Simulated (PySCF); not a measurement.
How methods differ on the ionisation energy of Np⁷²⁺

Np⁷²⁺ [Ar] 3d3 [3d3/2^3, M_J = 3/2] → Np⁷³⁺ [Ar] 3d2 [3d3/2^2, M_J = 2], as a difference of total energies. All numbers are calculated (PySCF 2.14, the two-component X2C-1e Hamiltonian, in an uncontracted even-tempered set (15 s from 27 bohr⁻², ratio 2.8; 13 p from 35 bohr⁻², ratio 2.8; 8 d from 35 bohr⁻², ratio 2.8; 3 f from 110 bohr⁻², ratio 3)). Correlated levels: [Ne] frozen; the 72 highest virtual spinors dropped. "Screened" scales the spin-orbit matrix elements by Boettger's factors to mimic the two-electron term; Breit and QED terms are absent.

```tsv
method	ionisation energy (eV)
GHF (spin-free)	8964.4
GMP2 (spin-free)	8964.1
GHF (screened spin-orbit)	9076.2
GMP2 (screened spin-orbit)	9077.1
```

Breit and QED terms and the two-electron picture change are absent.

The spin-free rows relax to the high-spin LS determinant and lack the spin-orbit shift.

The labels give the starting determinants; with spin-orbit coupling the two ends relaxed to ⟨J²⟩ = 3.75, ⟨L²⟩ = 7.53, ⟨S²⟩ = 2.15 and ⟨J²⟩ = 6.00, ⟨L²⟩ = 10.12, ⟨S²⟩ = 1.63.

For comparison: 9070 ± 70 eV (theoretical estimate listed by NIST; NIST Atomic Spectra Database, ionization energies).
